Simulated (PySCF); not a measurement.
## Electron correlation in Po²⁺ (polonium, charge +2)

Starting occupation: [Xe] 4f14 5d10 6s2 6p2, 6p1/2 with m_j = -1/2, +1/2. Computed with PySCF 2.14 in x2c-TZVPPall-2c, with X2C-1e with screened-nucleus spin-orbit coupling, Gaussian nucleus. Frozen: [Kr] 4d10 4f14; 22 electrons correlated; the 24 highest virtual spinors left out.

MP2 pair energies summed by pair of shells (mhartree):

```tsv
pair	energy	share (%)
5d3/2-5d5/2	-114.24	21.0
5d5/2-5d5/2	-84.96	15.6
5d5/2-6s1/2	-46.46	8.6
5d3/2-5d3/2	-35.18	6.5
5d5/2-5p3/2	-29.52	5.4
5d5/2-6p1/2	-29.33	5.4
5d3/2-6s1/2	-28.88	5.3
5d3/2-5p3/2	-20.89	3.8
5d3/2-6p1/2	-18.81	3.5
6p1/2-6s1/2	-18.39	3.4
6s1/2-6s1/2	-13.77	2.5
5d5/2-5p1/2	-13.03	2.4
6p1/2-6p1/2	-13.02	2.4
5p3/2-5p3/2	-11.16	2.1
5p1/2-5p3/2	-9.31	1.7
5d5/2-5s1/2	-9.16	1.7
5d3/2-5p1/2	-8.34	1.5
5p3/2-6s1/2	-7.58	1.4
5p3/2-5s1/2	-6.87	1.3
5d3/2-5s1/2	-6.15	1.1
5p3/2-6p1/2	-4.96	0.9
5p1/2-5s1/2	-3.18	0.6
5p1/2-6s1/2	-2.55	0.5
5p1/2-5p1/2	-2.52	0.5
5s1/2-5s1/2	-1.96	0.4
5p1/2-6p1/2	-1.43	0.3
5s1/2-6s1/2	-1.01	0.2
5s1/2-6p1/2	-0.59	0.1
```

Total MP2 correlation energy: -543.22 mhartree.

This basis was not built for core-valence correlation, so the inner-shell part is incomplete.

Timing: the PySCF run behind this took 0.59 s of wall time on one thread of AMD EPYC 9R45. The host was shared with other jobs. Work shared with other runs, such as the integrals, isn't counted.
